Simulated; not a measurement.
Correlation energies from several functionals, in hartree. Species: Cl2+ [Ne] 3s2 3p3; Mc [Rn] 5f14 6d10 7s2 7p3. Method: non-relativistic Kohn-Sham, PBE, spin-polarised, spherical densities, point nucleus; computed with a radial shooting solver on a logarithmic mesh with Libxc functionals. Every spin shell is full or empty, so the densities are truly spherical. Functionals are evaluated on that one density, not self-consistently.

functional      Cl2+       Mc
PW92         -1.1953  -12.518
VWN5         -1.2015  -12.566
PZ           -1.1892  -12.535
Wigner      -0.70539  -6.1785
Chachiyo     -1.1713  -12.395
PBE         -0.55402  -7.6186
PBEsol      -0.65103  -8.4608
LYP         -0.60591  -6.3906
P86         -0.63123  -8.5161
PW91        -0.61245  -8.1368
AM05         -1.0837  -11.885
OP (B88)    -0.57970  -6.3060
TPSS        -0.56011  -7.6107
r2SCAN      -0.55830  -7.6711
B95         -0.65499  -9.5406

Timing: of two timed runs behind this, the shorter needed 0.19 s of wall time and the longer 0.55 s, on one thread (processor not recorded).
